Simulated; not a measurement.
GaH$_{8}$NSi, SMILES `[SiH3][NH2+][GaH3-]`. Total charge 0; spin multiplicity 1.

Z-matrix (Å, degrees):
```
Si
N 1 1.778
H 1 1.478 2 106.8
H 1 1.486 2 110.4 3 119.7
H 1 1.478 2 106.8 3 -120.5
Ga 2 2.180 1 113.0 3 60.5
H 2 1.015 1 113.3 3 -58.4
H 2 1.015 1 113.3 3 179.3
H 6 1.581 2 98.2 1 -59.6
H 6 1.581 2 98.2 1 60.3
H 6 1.580 2 97.7 1 -179.6
```

(1) What are the harmonic wavenumbers in cm⁻¹ at PBE0-D4/def2-TZVP (finite differences of forces, unscaled)? (Estimate.)

(2) Is this a minimum?

Answers

(1) Computed: 87i, 119, 120, 301, 378, 458, 542, 677, 720, 730, 750, 752, 784, 911, 931, 951, 952, 990, 1587, 1911, 1911, 1927, 2226, 2274, 2286, 3520, 3597.

(2) No: 1 imaginary mode, so it is a saddle point.

Wall-clock times of runs on this molecule (11 atoms): PBE0-D4/def2-TZVP relaxation, 27 s; PBE0-D4/def2-TZVP vibrational analysis, 2.9 min. They ran on 4 threads (processor not recorded). The program was a development build.
